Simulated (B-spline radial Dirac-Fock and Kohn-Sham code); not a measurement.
**Po: non-radiative channels of the 2s vacancy**

System: neutral polonium, configuration 1s2 2s2 2p6 3s2 3p6 3d10 4s2 4p6 4d10 4f14 5s2 5p6 5d10 6s2 6p4.

Model: one-electron (LDA, Dirac) transition rates at Dirac-Fock energies. Program: an atomic code on a B-spline grid. Kinetic energies are configuration averages from the vacuum level; the two-hole energies are estimated from single-hole states.

| transition | kinetic energy (eV) | width (meV) | share (%) |
| --- | --- | --- | --- |
| L1-L3M4 | 204.7 | 3430 | 25.9 |
| L1-L3M5 | 328.1 | 4360 | 33.0 |
| L1-L2N6 | 472.1 | 202 | 1.5 |
| L1-L2N7 | 478.3 | 268 | 2.0 |
| L1-L3N1 | 2077.7 | 252 | 1.9 |
| L1-L3N2 | 2212.7 | 103 | 0.8 |
| L1-L3N3 | 2355.4 | 137 | 1.0 |
| L1-L3N4 | 2576.0 | 449 | 3.4 |
| L1-L3N5 | 2603.8 | 543 | 4.1 |
| L1-L3N6 | 2899.7 | 344 | 2.6 |
| L1-L3N7 | 2906.1 | 423 | 3.2 |
| L1-M1M2 | 8850.0 | 145 | 1.1 |
| L1-M1M3 | 9405.6 | 228 | 1.7 |
| L1-M1M4 | 9893.7 | 175 | 1.3 |
| L1-M1M5 | 10009.5 | 220 | 1.7 |
| L1-M4M5 | 11365.3 | 309 | 2.3 |

Coster-Kronig rates are the weakest part of this model and often come out 1.5 to 2.5 times too large. The listed channels hold 88 % of the non-radiative rate. Summed by principal shells, of 13.2 eV in all: LLM 58.9 %, LLN 21.9 %, LMM 10.4 %, LMN 4.2 %, LLO 3.1 %, LMO 0.7 %.

Values without a named source are computed, but for edge energies of neutral atoms, which are taken from tables.
